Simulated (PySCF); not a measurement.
Species: WCp(COMe)(CO)3, C10H8O4W (singlet state).
Cartesian coordinates in Å at the PBE0-D3(BJ)/def2-SVP level; atoms count from 1:
```
atom  x, y, z in Å
W1    -0.5026   -0.0895    0.0769
C2     0.9214    0.6218    1.8161
C3     0.8457   -0.8024    1.8458
C4    -0.4906   -1.1619    2.1875
C5    -1.2327    0.0408    2.3544
C6    -0.3627    1.1396    2.1381
H7     1.8109    1.1999    1.5736
H8     1.6702   -1.4832    1.6433
H9    -0.8721   -2.1741    2.3127
H10   -2.2908    0.1072    2.6058
H11   -0.6337    2.1925    2.2014
C12    1.3890    0.0357   -1.2292
C13    1.3684    0.3144   -2.7116
O14    2.4305   -0.1339   -0.6499
H15    2.3364    0.0358   -3.1527
H16    0.5434   -0.2085   -3.2139
H17    1.2097    1.3939   -2.8606
C18   -0.7818    1.5114   -1.0703
O19   -0.9456    2.4783   -1.6751
C20   -2.3990   -0.3084   -0.5057
O21   -3.4991   -0.4328   -0.8177
C22   -0.3774   -1.6722   -1.1173
O23   -0.2803   -2.6147   -1.7734
```

NICS = −σ at a ghost point: NICS(0) at the centroid of the ring atoms, NICS(1) 1 Å to either side along the normal of their mean plane, zz for the tensor component along that normal. Level: GIAO KT2/pcSseg-1 (def2-TZVP on W) (PySCF, non-relativistic apart from core potentials, gas phase) on the PBE0-D3(BJ)/def2-SVP geometry, one conformer. Atoms past krypton carry core potentials. Spin–orbit coupling is left out although an atom past zinc is present.

Ring bond lengths (Å): C2–C3 1.427, C3–C4 1.425, C4–C5 1.423, C5–C6 1.418, C6–C2 1.422.

Q: What do the NICS probes read (ppm)?

A: 
```
          ring                   type  NICS(0)  NICS(1), two faces  NICS(1)zz, two faces  rms pucker (Å)  centre to ring atoms, mean (Å)
C2–C3–C4–C5–C6  5-membered carbocycle    -22.7       -39.9 / -11.6         -38.7 / -30.2            0.00                            1.21
```

Q: What can be read from them?

A: 
- C2–C3–C4–C5–C6: mean NICS(1)zz -34.4 ppm, shielded. C2, C3, C4, C5, C6 have four or more neighbours; no verdict on aromaticity is drawn. W1, outside the ring, lies only 1.04 Å from a NICS(1) probe, which then mostly feels that atom. The two faces differ by 8.5 ppm, so no symmetry operation interchanges them.

Q: How do the values depend on the level or the medium?

A: 
```csv
level,"NICS(0), C2–C3–C4–C5–C6","mean NICS(1)zz, C2–C3–C4–C5–C6"
"KT2/pcSseg-1 (def2-TZVP on W), gas",-22.7,-34.4
"PBE0/pcSseg-1 (def2-TZVP on W), gas",-22.8,-34.8
```

The geometry is the same throughout.

Wall-clock times with 23 atoms in the input: PBE0/pcSseg-1 W:def2-TZVP NMR shielding, 74 s; KT2/pcSseg-1 W:def2-TZVP NMR shielding, 76 s. They ran on 2 threads of AMD EPYC 9R45. This isn't a like-for-like benchmark. The machines were shared with other jobs, which can slow a run.
